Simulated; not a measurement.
Task: Hs II, configuration [Rn] 5f14 6d5 7s2 (the NIST ground configuration). All-electron calculation, scalar-relativistic Kohn-Sham, LDA (Slater exchange, Perdew-Wang correlation), spin-polarised, spherical densities, finite nucleus; open shells are filled with parallel spins first (spin-orbit coupling, left out, can overturn this in heavy ions); Fermi nuclear charge, rms radius 5.97 fm (estimated from 0.836 A^(1/3) + 0.57 fm). Program: a radial shooting solver on a logarithmic mesh with Libxc functionals. Some entries of the table are withheld. Estimate them.

orbital  occ.  eigenvalue (Ry)  <r^2> (bohr^2)  <1/r> (bohr^-1)
1s up       1        -12789.49       0.0001600            170.4
1s down     1        -12789.49       0.0001600            170.4
2s up       1        -2557.928        0.002337            40.27
2s down     1        -2557.919        0.002337            40.27
2p up       3        -1972.170        0.002341            29.84
2p down     3        -1972.161        0.002341            29.84
3s up       1        -678.6002         0.01513            14.49
3s down     1        -678.5956         0.01513            14.49
3p up       3        -521.4063         0.01765            11.65
3p down     3        -521.4016         0.01765            11.65
3d up       5        -418.1444         0.01498            10.55
3d down     5        -418.1372         0.01498            10.55
4s up       1        -189.8106         0.06780            6.350
4s down     1        -189.8022         0.06780            6.350
4p up       3        -138.8489         0.08408            5.265
4p down     3        -138.8407         0.08408            5.265
4d up       5        -99.54108         0.09064            4.725
4d down     5        -99.53170         0.09064            4.725
4f up       7        -61.89323         0.08291            4.376
4f down     7        -61.88440         0.08291            4.376
5s up       1        -47.62446          0.2654            2.995
5s down     1        -47.60626          0.2654            2.995
5p up       3        -30.80459          0.3520            2.481
5p down     3        -30.78727          0.3519            2.481
5d up       5        -16.76018          0.4601            2.105
5d down     5        -16.74051          0.4594            2.106
6s up       1         -8.47739           1.175            1.317
6s down     1         -8.38969           1.162            1.325
6p up       3         -4.26604           1.875            1.010
6p down     3         -4.11323           1.848            1.020
5f up       7              (1)          0.7601            1.625
5f down     7              (2)          0.7484            1.633
7s up       1         -1.22989             (3)           0.4934
6d up       5         -1.12960           4.341           0.6605
7s down     1         -1.08088             (4)           0.4732
6d down     0         -0.94140           4.628           0.6505

Result: 
(1) 5f up eigenvalue (Ry): -3.90509
(2) 5f down eigenvalue (Ry): -3.86096
(3) 7s up <r^2> (bohr^2): 7.354
(4) 7s down <r^2> (bohr^2): 7.970

The run behind this took 7 s (wall time) on one thread (processor not recorded).
